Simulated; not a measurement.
Geometry (Å), basis def2-TZVPD:
```xyz
3

F     -1.11635    -0.58425     0.02514
S      0.00367     0.66426    -0.02690
F      1.10983    -0.59665     0.02268
```

Output of a run of the program:

```
WARN dft: RAYON_NUM_THREADS=1 ignored (pool sized by the plan → 1); use --threads N
Functional definition: r2SCANh
integrals: 0.04 GiB planned
687 factors; their error is unknown
mean field: 0.53 GiB planned
mean field evaluation 1: about -16262.7918 eV, gradient 3.0e1 eV
mean field evaluation 2: about -16250.6874 eV, gradient 6.8e1 eV
mean field evaluation 4: about -16265.3830 eV, gradient 1.1e0 eV
mean field evaluation 8: about -16265.3870 eV, gradient 5.3e-2 eV
mean field evaluation 16: about -16265.4016 eV, gradient 2.4e-5 eV
mean field -16265.40161402 eV, -597.7424842302 hartree, gradient 2.4e-5 eV, S^2 2.010849; 0 other end points of the search recorded, 0 dependent functions left out
the calculation of the forces begins
reference -16265.40164077 eV, -597.7424852130 hartree; 18, 16 occupied and 108, 110 virtual orbitals, 687 factors
Total energy: -16265.40164077 eV, -597.7424852130 hartree
Atom 0 at    -1.116353    -0.584248     0.025140 Å, force     0.300951     0.245093    -0.010323 eV/Å
Atom 1 at     0.003672     0.664257    -0.026898 Å, force    -0.002728    -0.493525     0.019984 eV/Å
Atom 2 at     1.109825    -0.596653     0.022678 Å, force    -0.298223     0.248432    -0.009661 eV/Å
Dipole moment:     0.001936     0.350255    -0.014183 e Å
```

Write an input that produces this run.

This is not unique; one that fits is 
Input:
```yaml
crystal:
  periodic: [false, false, false]
  atoms:
    - {symbol: F, position_ang: [-1.11635281, -0.58424810, 0.02514002]}
    - {symbol: S, position_ang: [0.00367170, 0.66425688, -0.02689781]}
    - {symbol: F, position_ang: [1.10982535, -0.59665303, 0.02267831]}
basis:
  gaussian:
    orbitals: def2-TZVPD
hamiltonian:
  xc: {name: r2SCANh}
magnetization: {spin_polarized: true, initial_magnetization: 2}
output: {forces: true}
```
